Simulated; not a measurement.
Ti+, configuration [Ne] 3s2 3p5 3d2 4s1 4f1 (not the ground configuration). Method: Dirac Kohn-Sham, OLYP, spin-unpolarised, spherical densities, finite nucleus; open shells fill j = l - 1/2 first; Fermi nuclear charge, rms radius 3.5921 fm; computed with a radial shooting solver on a logarithmic mesh with Libxc functionals.

Normalised radial functions P(r) = r R(r) (large component), r in bohr:

```
   r/bohr * 3d3/2 (the largest magnitude, 0.872, reaches the edge; | marks zero)
 0.003078 *
 0.004171 *
 0.005608 *
  0.00754 *
  0.01022 *
  0.01374 *
  0.01847 *
  0.02503 *
  0.03366 *
  0.04525 *
  0.06133 |*
  0.08245 |*
   0.1109 |  *
   0.1502 |     *
    0.202 |          *
   0.2716 |                 *
   0.3681 |                           *
   0.4948 |                                       *
   0.6653 |                                                 *
   0.9017 |                                                      *
    1.212 |                                                  *
     1.63 |                                       *
    2.209 |                        *
     2.97 |           *
    3.993 |   *
    5.411 |*
    7.275 *
    9.782 *
    13.26 *
    17.82 *
    23.96 *
```

3d3/2: eigenvalue -22.267 eV, 0 radial nodes, <r> = 1.27 bohr, 90 % of the charge inside 2.12 bohr.

The calculation behind this took 0.14 s (wall time) on one thread (processor not recorded).
